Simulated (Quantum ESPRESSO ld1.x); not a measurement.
All-electron atom: Md5+ in [Rn] 5f10. All-electron calculation, Dirac Kohn-Sham, relativistic LDA (MacDonald-Vosko exchange, VWN5 correlation), spin-unpolarised, spherical densities, point nucleus; open shells fill j = l - 1/2 first. Program: ld1.x of Quantum ESPRESSO 7.5.

Normalised radial functions P(r) = r R(r) (large component), r in bohr:

```
   r/bohr * 5d3/2, o 6p1/2 (the largest magnitude, 1.4, reaches the edge; | marks zero, & curves that meet)
 0.001217                             &
  0.00165                             *o
 0.002218                             *o
 0.003006                             *o
 0.004042                             *o
 0.005477                             * o
 0.007364                             * o
 0.009981                             *  o
  0.01342                             |*  o
  0.01819                             | * o
  0.02445                             |  *o
  0.03287                             |  o *
  0.04455                             o       *
   0.0599                          o  |         *
  0.08118                       o     |          *
   0.1091                         o   |      *
   0.1479                         *   |  o
   0.1989               *             |       o
   0.2695               *             |   o
   0.3624                       o     *
   0.4911                  o          |                  *
   0.6603                            o|                          *
   0.8948                             |              o    *
    1.203                             |        *          o
    1.617                             | *            o
    2.192                             *     o
    2.947                             * o
    3.994                             &
     5.37                             &
```

5d3/2: eigenvalue -218.37 eV, 2 radial nodes at r = 0.135, 0.361 bohr, <r> = 0.710 bohr, 90 % of the charge inside 1.03 bohr. 6p1/2: eigenvalue -98.637 eV, 4 radial nodes at r = 0.0445, 0.133, 0.306, 0.673 bohr, <r> = 1.30 bohr, 90 % of the charge inside 1.85 bohr.

The calculation behind this took 1.1 s of wall time on one thread of Intel Xeon at 2.6 GHz. The host was shared with other jobs.
